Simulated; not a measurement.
Values are calculated unless marked as measured or tabulated.
Task: These are the eigenvalues of the occupied orbitals of an atom or ion with whole-number occupations (Ry). Level of theory: Dirac Kohn-Sham, LB94 model potential, spin-unpolarised, spherical densities, finite nucleus; Fermi nuclear charge, rms radius of each element as measured or else 0.836 A^(1/3) + 0.57 fm (a radial shooting solver on a logarithmic mesh with Libxc functionals).

orbital  eigenvalue
1s1/2     -9968.898
2s1/2     -2111.877
2p1/2     -2053.311
2p3/2     -1682.913
3s1/2     -725.7862
3p1/2     -699.0595
3p3/2     -609.9890
3d3/2     -568.4821
3d5/2     -550.7337
4s1/2     -345.4145
4p1/2     -333.4851
4p3/2     -303.3587
4d3/2     -285.2653

Which element is it, and in what charge state? The configuration may be excited. Open shells, if any, fill j = l - 1/2 first.

Result: Z = 97, berkelium, charge +60: Bk60+ in [Kr] 4d1. The list shows which subshells hold electrons but not how many an open one holds; the 1s level, -4984.4 hartree, gives Z - s = 99.8 by -(Z - s)^2/2, which with screening and relativity narrows Z to a few neighbours, and the depths of the outer levels then fix element, charge and occupations together.

The run behind this needed 0.12 s on one thread (processor not recorded).
